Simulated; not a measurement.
Values are calculated unless marked as measured or tabulated.
Fr XLVIII, configuration [Kr] 4d4. Level of theory: Dirac Kohn-Sham, BLYP, spin-unpolarised, spherical densities, finite nucleus; open shells fill j = l - 1/2 first; Fermi nuclear charge, rms radius 5.6951 fm (a radial shooting solver on a logarithmic mesh with Libxc functionals).

Normalised radial functions P(r) = r R(r) (large component), r in bohr:

r,5s1/2
0.001088,0.1862
0.001406,0.2194
0.001816,0.2557
0.002327,0.2925
0.003006,0.3297
0.003883,0.3618
0.005016,0.3824
0.006428,0.3827
0.008303,0.3514
0.01073,0.2751
0.01374,0.1485
0.01775,-0.0377
0.02293,-0.2614
0.02963,-0.4719
0.03796,-0.5813
0.04904,-0.4957
0.06335,-0.1505
0.08118,0.3539
0.1049,0.7689
0.1355,0.6858
0.175,-0.0406
0.2242,-0.8949
0.2896,-1.0004
0.3741,0.0827
0.4794,1.3635
0.6193,1.6283
0.8,0.9083
1.033,0.2460
1.324,0.0296
1.711,0.0012

5s1/2 (empty): eigenvalue -1759.0 eV, 4 radial nodes at r = 0.0169, 0.0685, 0.173, 0.369 bohr, <r> = 0.558 bohr, 90 % of the charge inside 0.776 bohr.

Run time: the run behind this needed 0.14 s of wall time on one thread (processor not recorded).
